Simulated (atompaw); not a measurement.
Pseudopotential generation for actinium (Ac): PAW (atompaw), LDA (PW92), scalar-relativistic.

Ac, PAW, made with atompaw 4.2.0.5 (LDA (PW92), scalar-relativistic). Core [Xe] 4f14, reference 5d10 5f0 6s2 6p6 6d1 7s1 7p0 (charge +1). Waves: 6s (bound): rc 1.90 bohr; 7s (bound): rc 2.65 bohr; 6p (bound): rc 2.20 bohr; 7p (bound, empty): rc 1.10 bohr; 5d (bound): rc 1.05 bohr; 6d (bound): rc 1.50 bohr; 5f (bound, empty): rc 2.35 bohr; 5f channel at 0.95 Ry: rc 2.35 bohr. Local part: ultrasoft scheme with l = 4 at 0 Ry, radius 2.60 bohr. Core correction: smooth core density matched at 1.80 bohr. Augmentation charge: sinc compensation charge, radius 2.15 bohr; PAW radius 2.65 bohr; waves and projectors: custom rrkj vanderbiltortho.

All-electron outer shells of the reference configuration (LDA (PW92), scalar-relativistic, ld1.x):

| shell | level (eV) | outermost node (bohr) | outermost maximum (bohr) |
| --- | --- | --- | --- |
| 5s | -268.76 | 0.39 | 0.67 |
| 5p | -181.00 | 0.43 | 0.75 |
| 5d | -86.06 | 0.45 | 0.86 |
| 6s | -46.68 | 0.83 | 1.45 |
| 6p | -26.05 | 0.95 | 1.75 |
| 7s | -8.92 | 1.89 | 3.57 |
| 6d | -7.64 | 1.17 | 2.58 |
| 5f | -5.81 | 0.47 | 1.25 |
| 7p | -5.28 | 2.36 | 4.65 |

Is a potential produced?

No. atompaw 4.2.0.5 stopped with "atompaw: The overlap operator has at least one negative eigenvalue!": the overlap operator built from these waves and projectors is not positive definite.

The atompaw run behind this lasted 8.2 s of wall time on one thread (processor not recorded).
